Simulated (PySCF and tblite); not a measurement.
Results of a calculation; reference values are marked as such.
C8H11F3, numbered as in [CH2:1]=[C:2]1[CH2:3][CH2:4][CH:5]([C:6]([F:7])([F:8])[F:9])[CH2:10][CH2:11]1.

Search: ETKDG and KDG, MMFF94s, GFN2-xTB, 60 starts; geometries at GFN2-xTB. Energies: PBE0-D3(BJ)/pcSseg-1, with GFN2-xTB thermal terms (modes under about 100 cm⁻¹ blended into free rotors). Symmetry numbers and mirror images are counted. Conformers within 3 kcal/mol (GFN2-xTB free energy) were kept, 8 at most. GIAO shieldings: PBE0/pcSseg-1. Shifts are against TMS (¹H), TMS (¹³C), CFCl3 (¹⁹F) at the same level; of two unlike H on one atom, a is the less shielded. Run with PySCF (density fitting) and tblite.

Task: What shifts does this protocol give at 298.15 K under fast conformational exchange?

Result: ¹H: 5.10 (H1, 2H), 2.42 (H3a/H11a, 2H), 2.10 (H4a/H10a, 2H), 2.06 (H3b/H11b, 2H), 1.95 (H5, 1H), 1.47 (H4b/H10b, 2H) ppm. ¹³C: 156.0 (C2), 137.1 (C6), 115.3 (C1), 46.4 (C5), 37.7 (C3/C11), 31.1 (C4/C10) ppm. ¹⁹F: -93.1 (F7/F8/F9) ppm.

Task: How do the conformers differ?

Result: The 6-ring runs over atoms 2–3–4–5–10–11. Of a mirror pair one member is shown.
| conformer | shape | weight % |
| --- | --- | --- |
| 1 | 6-ring chair (all substituents equatorial) | 95.5 |
| 2 | 6-ring chair (C6 axial) | 4.5 |
| 3 | 6-ring twist-boat (ring torsions 64, -34, -26, 62, -32, -28°) | 0.1 |

```csv
signal,1,2,3,average
H1,5.10,5.05,5.21,5.10
H3a/H11a,2.41,2.66,2.52,2.42
H3b/H11b,2.05,2.09,2.23,2.06
H4a/H10a,2.13,1.53,1.75,2.10
H4b/H10b,1.43,2.28,1.82,1.47
H5,1.93,2.29,2.40,1.95
C1,115.3,113.8,115.9,115.3
C2,156.0,157.0,154.3,156.0
C3/C11,37.9,34.9,31.0,37.7
C4/C10,31.2,30.4,23.0,31.1
C5,46.6,41.4,40.4,46.4
C6,137.0,138.1,138.5,137.1
F7/F8/F9,-93.5,-84.0,-92.0,-93.1
```

Task: Which signal moves most, for its nucleus, between 220 and 380 K through the change of populations alone?

Result: H4b/H10b: 1.44 ppm at 220 K, 1.45 ppm at 260 K, 1.47 ppm at 298.15 K, 1.48 ppm at 340 K, 1.49 ppm at 380 K.

Unscaled ¹⁹F shifts at such levels can be off by tens of ppm; differences between conformers or isomers are more reliable. Shifts are unscaled: against experiment ¹³C can be off by 15 ppm or more and ¹H by 0.8 ppm.


Conformer gaps in pcSseg-1 on xTB geometries can be 2 kcal/mol off for S=O, P=O and other polar bonds.

The run behind this (22 atoms in its input) took 2.6 min of wall time on one thread of Arm Neoverse V1. The host was shared, so the time is rough.
